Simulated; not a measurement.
Computed with an electronic-structure code on PBE0-D4/def2-TZVP structures; ΔE is electronic, products minus reactants. CBS: MP2 limit from def2 TZ/QZ plus the TZ coupled-cluster correction, frozen cores. This one scheme is used for every species. Functionals use def2-TZVPP. B3LYP here is the variant with VWN-RPA as its local correlation; programs differ in this. Elements past krypton have def2 core potentials. For Hf outer-core shells are correlated without core-valence functions, which leaves a few kJ/mol of doubt a bond. Each species was taken in one conformer, which may not be the lowest.

Reaction (ligand exchange at the Hf–O bond): `[OH][Hf]([OH])([Cl])[Cl]` + CH₃NH₂ → `C[NH][Hf]([OH])([Cl])[Cl]` + H₂O

Is it downhill or uphill in electronic energy at CCSD(T)/CBS, and by how much? (Best estimate.)

Computed: Uphill: ΔE = +13.9 kcal/mol.

What do these levels give: PBE-D4, revPBE-D4, BLYP-D4, B3LYP-D4, r2SCANh-D4, BHLYP-D4, revPBE, LC-ωPBE, HF/def2-SVP, MP2/def2-TZVPP, CCSD(T)/def2-TZVPP, SCS-MP2/def2-QZVPP? (Estimate.)

The calculation gave: PBE-D4 13.6, revPBE-D4 13.1, BLYP-D4 14.3, B3LYP-D4 14.8, r2SCANh-D4 15.0, BHLYP-D4 15.7, revPBE 14.8, LC-ωPBE 17.2, HF/def2-SVP 19.7, MP2/def2-TZVPP 13.2, CCSD(T)/def2-TZVPP 13.7, SCS-MP2/def2-QZVPP 14.3 kcal/mol.

Largest T1 diagnostic among the species: 0.014.

At CCSD(T), def2-SVP lies +2.0 kcal/mol from the extrapolated value and def2-TZVPP −0.2 kcal/mol. From BLYP to BHLYP (50 % exact exchange), in def2-TZVPP and without D4, ΔE moves by +1.0 kcal/mol.

Wall-clock times of runs on species here (3 to 11 atoms): CCSD(T)/def2-QZVPP single point, 1.4 s on 2 threads; PBE0-D4/def2-TZVP vibrational analysis (4 runs), 0.8 s to 2.5 min each on 2 to 4 threads, plus one NVIDIA H100 GPU for one of the runs. They ran on AMD EPYC 7R13 or Arm Neoverse V1 (where recorded). Some hosts and some GPUs were shared with other jobs. The program was a development build.
